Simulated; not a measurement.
Species: At. Configuration: [Hg] 6p5 (the NIST ground configuration). All-electron calculation, non-relativistic Kohn-Sham, PBE, spin-unpolarised, spherical densities, point nucleus; relativity is left out, which matters for an element this heavy. Program: a radial shooting solver on a logarithmic mesh with Libxc functionals.

Normalised radial functions P(r) = r R(r), r in bohr:

r               6p
0.0008021   0.0003
0.0009338   0.0004
0.001087    0.0005
0.001266    0.0007
0.001473    0.0009
0.001715    0.0012
0.002013    0.0017
0.002343    0.0022
0.002728    0.0030
0.003176    0.0040
0.003697    0.0053
0.004304    0.0069
0.005011    0.0091
0.005833    0.0119
0.006791    0.0155
0.007905    0.0200
0.009203    0.0256
0.01071     0.0325
0.01247     0.0407
0.01452     0.0503
0.0169      0.0611
0.01968     0.0728
0.02309     0.0852
0.02688     0.0959
0.0313      0.1037
0.03644     0.1066
0.04242     0.1018
0.04938     0.0870
0.05749     0.0603
0.06692     0.0215
0.07791    -0.0266
0.0907     -0.0779
0.1056     -0.1225
0.1229     -0.1479
0.1431     -0.1422
0.1666     -0.0985
0.1939     -0.0200
0.2258      0.0771
0.2649      0.1691
0.3084      0.2137
0.3591      0.1923
0.418       0.1005
0.4866     -0.0415
0.5665     -0.1926
0.6595     -0.3032
0.7678     -0.3321
0.8939     -0.2600
1.041      -0.0974
1.211       0.1196
1.41        0.3438
1.642       0.5315
1.911       0.6535
2.225       0.6972
2.59        0.6664
3.04        0.5729
3.539       0.4526
4.12        0.3278
4.796       0.2177
5.583       0.1320
6.5         0.0720
7.567       0.0348
8.809       0.0146

6p: eigenvalue -6.800 eV, 4 radial nodes at r = 0.0718, 0.200, 0.467, 1.12 bohr, <r> = 2.69 bohr, 90 % of the charge inside 4.00 bohr.

The run behind this took 0.16 s of wall time on one thread (processor not recorded).
